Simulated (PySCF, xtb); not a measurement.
C2H5BBrCl, SMILES CCB(Cl)Br.

GFN2-xTB (xtb) at its own geometry gives an orbital gap of 4.12 eV and a dipole moment of 3.97 D.

Geometry: B3LYP-D3(BJ)/def2-SVP. The values are those of a single conformer.

Task: What does CAM-B3LYP/def2-TZVP (PySCF) give? (Estimate from the structure and the level; the computed values follow.)

Result: gap 9.46 eV (levels -9.69 and -0.23 eV), dipole 1.56 D.
